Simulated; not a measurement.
The same hydrogenolysis along the group F, Cl, Br.

Gas-phase electronic energies from the program, PBE0-D4/def2-TZVP geometries. CCSD(T)/CBS is the MP2 limit (def2-TZVPP, def2-QZVPP) plus CCSD(T) − MP2 in def2-TZVPP, frozen cores. This one scheme is used for every species. Functionals use def2-TZVPP. For Br, Ga outer-core shells are correlated without core-valence functions, which leaves a few kJ/mol of doubt a bond. Scalar relativity is left out up to krypton.

| reaction | CCSD(T)/CBS(def2) (kJ/mol) |
| --- | --- |
| `[CH3][Ga]([F])[F]` + H₂ → `[F][GaH][F]` + CH₄ | -18 |
| `[CH3][Ga]([Cl])[Cl]` + H₂ → `[Cl][GaH][Cl]` + CH₄ | -19 |
| `[CH3][Ga]([Br])[Br]` + H₂ → `[Br][GaH][Br]` + CH₄ | ? |

(1) Fill in the missing values. (Estimate.)

Largest T1 diagnostic: 0.015, for `[F][GaH][F]`.

Results:

(1) The calculation gave: `[CH3][Ga]([Br])[Br]` + H₂ → `[Br][GaH][Br]` + CH₄: -18.6 kJ/mol.

Wall-clock times of runs on species here: PBE0-D4/def2-TZVP vibrational analysis (8 runs), 0.15 s to 2.4 min each. They ran on 2 to 4 threads of Arm Neoverse V1 or Arm Neoverse V2 (where recorded). Some shared hosts; development build.
